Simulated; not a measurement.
`[CH3][AlH][CH2]CCl` + `BO` → `[CH3][AlH][BH]O` + `CCCl`  (formal exchange of groups at the Al–C bond)

Gas-phase electronic energies from the program, PBE0-D4/def2-TZVP geometries. CBS: MP2 limit from def2 TZ/QZ plus the TZ coupled-cluster correction, frozen cores. This one scheme is used for every species. Functionals use def2-TZVPP. B3LYP here is the variant with VWN-RPA as its local correlation; programs differ in this. Each species was taken in one conformer, which may not be the lowest.

(1) Is it downhill or uphill in electronic energy at CCSD(T)/CBS, and by how much? (An estimate is asked.)

(2) What do these levels give: PBE0-D4, B3LYP-D4, ωB97M-V, r2SCAN, PBE0, MP2/def2-TZVPP, CCSD/def2-TZVPP, MP2/def2-QZVPP, SCS-MP2/def2-QZVPP, HF/CBS(def2), MP2/CBS(def2), CCSD/CBS(def2)? (An estimate is asked.)

Largest T1 diagnostic among the species: 0.014.

Results:

(1) The calculation gave: Uphill: ΔE = +9.3 kcal/mol.

(2) Computed: PBE0-D4 8.4, B3LYP-D4 9.7, ωB97M-V 10.2, r2SCAN 9.6, PBE0 7.8, MP2/def2-TZVPP 11.1, CCSD/def2-TZVPP 8.8, MP2/def2-QZVPP 11.3, SCS-MP2/def2-QZVPP 10.3, HF/CBS(def2) 9.0, MP2/CBS(def2) 11.4, CCSD/CBS(def2) 9.1 kcal/mol.

The D4 term adds +1.0 kcal/mol with B3LYP and +0.6 kcal/mol with PBE0; it sums over pairs of atoms, weighted by their polarisabilities, and B3LYP, whose exchange is more repulsive, gets the larger term.

Wall times of runs on species here (5 to 13 atoms): PBE0-D4/def2-TZVPP single point (4 runs), 0.65 to 4.2 s each on 2 to 4 threads; PBE0-D4/def2-TZVP vibrational analysis (3 runs), 13 s to 2.4 min each on 2 threads. The processor was Arm Neoverse V1 (where recorded). Some hosts were shared, and the program was a development build.
